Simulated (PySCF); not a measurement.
How PBE and B3LYP compare on the HOMO–LUMO gap of the Kohn–Sham levels of molecules with a metal or metalloid centre.

Values in eV, from PySCF. Where two bases are given, the first is that of PBE. B3LYP is a level with its own limits.

```tsv
system	basis	PBE	B3LYP	PBE − B3LYP
Ga2(mu-Cl)2(H)4 singlet	def2-TZVP	5.36	7.00	-1.64
Si(H)3(OMe) singlet	def2-TZVP	5.99	7.94	-1.95
In(Me)(OH)2(MeCN) singlet	def2-TZVP	4.42	6.34	-1.92
Ge(H)2(SMe)2 singlet	def2-TZVP	4.42	6.01	-1.59
Al(H)(Vi)2 singlet	def2-TZVP	4.06	5.76	-1.69
Ge(F)2(Me)2 singlet	def2-TZVP	7.20	8.91	-1.71
Ga(OH)3 singlet	def2-TZVP	5.30	7.33	-2.02
Cl[SiH2]O[Si](Cl)(Cl)Cl singlet	def2-TZVP	6.25	8.16	-1.91
[OH][Al]([OH])[NH][SiH2]F singlet	def2-TZVP	5.45	7.15	-1.70
CB(C)C[Si](F)(F)F singlet	def2-TZVP	5.72	7.71	-1.99
Zn(F)(I) singlet	def2-TZVP	4.12	5.56	-1.45
Te(tBu)(NH2) singlet	def2-SVP	3.10	4.59	-1.49
Ge(Vi)(OMe)(NH2)2 singlet	def2-SVP	4.08	6.11	-2.04
Si(H)(Et)(NH2)(NMe2) singlet	def2-SVP	5.31	6.94	-1.63
F[Si](F)(F)CC[Si](F)(F)F singlet	def2-TZVP	7.45	9.25	-1.80
Be(Br)(SeH) singlet	def2-TZVP	4.51	6.00	-1.49
Ga(Br)(NH2)2 singlet	def2-TZVP	4.42	6.16	-1.74
Ge(I)(Me)3 singlet	def2-TZVP	4.75	6.24	-1.49
Al2(mu-Me)2(H)4 singlet	def2-TZVP	6.02	7.68	-1.66
Si(H)(Cl)2(Vi) singlet	def2-TZVP	5.18	6.89	-1.70
Si(All)2(Cl)(Me) singlet	def2-SVP	5.13	6.83	-1.71
Sn(Me)2(OH)(NH2) singlet	def2-TZVP	4.76	6.50	-1.73
Al(H)(F)(OH) singlet	def2-TZVP	6.63	8.56	-1.93
Al(F)(Cl)(Br) singlet	def2-TZVP	5.43	7.04	-1.61
```

The mean difference from B3LYP is -1.73 eV (median -1.70) and the mean absolute one 1.73 eV (median 1.70); PBE lies above in 0 and below in 24 of 24 cases. It is closest for Zn(F)(I) singlet (-1.45), Ge(I)(Me)3 singlet (-1.49), Be(Br)(SeH) singlet (-1.49) and furthest off for Ge(Vi)(OMe)(NH2)2 singlet (-2.04), Ga(OH)3 singlet (-2.02), CB(C)C[Si](F)(F)F singlet (-1.99).
